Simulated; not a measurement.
Es89+, configuration [Ne].

All-electron calculation, scalar-relativistic Kohn-Sham, BLYP, spin-polarised, spherical densities, finite nucleus; Fermi nuclear charge, rms radius 5.85 fm (estimated from 0.836 A^(1/3) + 0.57 fm). Program: a radial shooting solver on a logarithmic mesh with Libxc functionals.

Energy parts (eV):
part                       energy
total                  -585167.86
kinetic                 764030.32
electron-nucleus      -1375601.22
Hartree                  31975.47
exchange-correlation     -5572.43

Orbitals (lengths in bohr, moments of r in powers of bohr; r(max) is where P^2 peaks):
| orbital | occ. | eigenvalue (eV) | <r^4> | r(max) |
|---|---|---|---|---|
| 1s | 2 | -148773.9 | 1.305e-07 | 0.007061 |
| 2s | 2 | -35993.49 | 0.00001624 | 0.04268 |
| 2p | 6 | -30875.90 | 0.00001557 | 0.03717 |
| 3s | 0 | -14826.67 | 0.0004545 | 0.1166 |
| 3p | 0 | -13360.50 | 0.0005266 | 0.1191 |

The highest occupied level is 2p at -30876 eV. The electron density at the nucleus is 1.207e+07 e/bohr^3 (large components only). For comparison, the ionisation energy in NIST's Atomic Spectra Database is 29700 eV (theoretical). In exact Kohn-Sham theory the highest level is minus the ionisation energy, but local and semilocal functionals leave it too shallow, through self-interaction and a potential that decays too fast; potentials with the right tail come closer. Summed over all electrons, <r^2> = 0.02334 bohr^2, which gives a Langevin (diamagnetic) susceptibility term of -0.0185 x 10^-6 cm^3/mol. The density falls to 0.001 e/bohr^3 at r = 0.24 bohr.

Beside tabulated values, note that scalar-relativistic runs lack spin-orbit coupling.

The run behind this took 0.13 s of wall time on one thread (processor not recorded).
